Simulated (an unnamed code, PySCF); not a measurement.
Isomers of CH4OSi2. Isolated molecules, 0 K electronic values unless said otherwise. One relaxed conformer stands for each flexible species; it need not be the lowest. Strings in code marks are SMILES. Quantity: electronic energy of isomers of CH4OSi2 relative to `O=[SiH]C=[SiH2]` (O–Si–C–Si torsion 0°). Level 1: PBE-D3(BJ)/def2-TZVP // B3LYP-D3(BJ)/def2-TZVP (PySCF). Level 2: frozen-core CCSD(T)/cc-pVTZ // B3LYP-D3(BJ)/def2-TZVP (unnamed code).

```json
[
 {"case": "`O=[Si]1C[SiH2]1`", "level 1 (kcal/mol)": "-0.7", "level 2 (kcal/mol)": "3.0"},
 {"case": "`O=C=[SiH][SiH3]`", "level 1 (kcal/mol)": "4.6", "level 2 (kcal/mol)": "7.1"},
 {"case": "`C=[SiH][SiH]=O` (C–Si–Si–O torsion 180°)", "level 1 (kcal/mol)": "6.9", "level 2 (kcal/mol)": "withheld"},
 {"case": "`C1=[SiH][SiH2]O1`", "level 1 (kcal/mol)": "11.0", "level 2 (kcal/mol)": "13.6"},
 {"case": "`[SiH2]=[Si]1CO1`", "level 1 (kcal/mol)": "22.4", "level 2 (kcal/mol)": "27.2"},
 {"case": "`O=C[SiH]=[SiH2]` (O–C–Si–Si torsion 21°)", "level 1 (kcal/mol)": "28.6", "level 2 (kcal/mol)": "31.8"},
 {"case": "`[SiH3]C1=[SiH]O1`", "level 1 (kcal/mol)": "34.1", "level 2 (kcal/mol)": "34.4"}
]
```

Task: Fit level 2 = a + b·x to the 6 complete rows by least squares, with x = level 1 in kcal/mol. Give a, b and the rms residual, and predict the withheld value.

Result: Means of the 6 rows: x̄ = 16.667, ȳ = 19.517 kcal/mol. Σ(x − x̄)² = 958.51 and Σ(x − x̄)(y − ȳ) = 920.29, so b = 0.960 and a = ȳ − b·x̄ = 3.52 kcal/mol. The rms residual is 1.28 kcal/mol. At x = 6.9 the line gives 10.1 kcal/mol. The run for `C=[SiH][SiH]=O` (C–Si–Si–O torsion 180°) gave 8.5 kcal/mol, so the line is off by 1.6 kcal/mol, within twice the rms residual.

Codes: unnamed code, PySCF.
